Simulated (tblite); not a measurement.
Compound: C₅H₅O₂ (doublet state).
Bonds: C1–O2, O2–C3, C3–C4 (aromatic), C4–C5 (aromatic), C5–C6 (aromatic), C6–O7 (aromatic), C3–O7 (aromatic). Hydrogens: H8, H9, H10 on C1; H11 on C4; H12 on C6.

The geometry is computed with GFN2-xTB (gas phase). This method treats the open shell by occupation alone, without spin polarisation.

**Question.** Give the optimised bond lengths and angles.

**Answer.** 
```tsv
bond	length (pm)	order
C1–O2	141.5	single
O2–C3	134.2	single
C3–C4	136.8	aromatic
C4–C5	140.8	aromatic
C5–C6	134.4	aromatic
C6–O7	137.3	aromatic
C3–O7	134.8	aromatic
C1–H8, C1–H9, C1–H10	109.1	single
C4–H11	106.7	single
C6–H12	106.8	single
```

Bonds in one row agree within 1 pm and their mean is given. Orders are formal, as drawn. A selection of angles:
```tsv
angle	degrees
O2–C1–H8	111.1
O2–C1–H9	105.7
H8–C1–H9	110.0
C1–O2–C3	115.6
O2–C3–C4	128.2
O2–C3–O7	119.8
C4–C3–O7	111.9
C3–C4–C5	103.4
C3–C4–H11	127.4
C5–C4–H11	129.2
C4–C5–C6	109.8
C5–C6–O7	108.2
C5–C6–H12	134.4
O7–C6–H12	117.3
C3–O7–C6	106.6
```

Torsions: C1–O2–C3–C4 180° (antiperiplanar).

The 5-membered ring C3–C4–C5–C6–O7 has internal angles of 103.4° to 111.9° (sum 540°, against 540° for a flat polygon); it is planar, 0.00 Å rms from its mean plane, widest ring torsion 0°. The 3 C–C bonds span 1.344 Å (C5–C6, aromatic) to 1.408 Å (C4–C5, aromatic), a spread of 0.064 Å. C6 (carbon bonded to C, O and H) is planar (angles 134.4°, 117.3° and 108.2°, sum 360.0°, 0.00 Å off the plane of its three neighbours). C4 (carbon bonded to 2 C and H) is planar (angles 129.2°, 127.4° and 103.4°, sum 360.0°, 0.00 Å off the plane of its three neighbours). C3 (carbon bonded to C and 2 O) is planar (angles 128.2°, 119.8° and 111.9°, sum 360.0°, 0.00 Å off the plane of its three neighbours). Of the pairs four or more bonds apart, O7···H8 is among the closest relative to their van der Waals radii: 2.60 Å, 95 % of the sum of Bondi's values. C5 (carbon bonded to 2 C) is bent (angle 109.8°).

Point group: Cs (tolerance 0.08 Å). Its GFN2-xTB frequencies are all real (lowest 81 cm⁻¹).

One conformer stands for the species.

Wall-clock times with 12 atoms in the input: GFN2-xTB geometry optimisation, 0.08 s; GFN2-xTB harmonic vibrations run, 0.2 s. They ran on one thread of Arm Neoverse V2. Each time covers all that its run computed. The hosts were shared, so the times are rough.
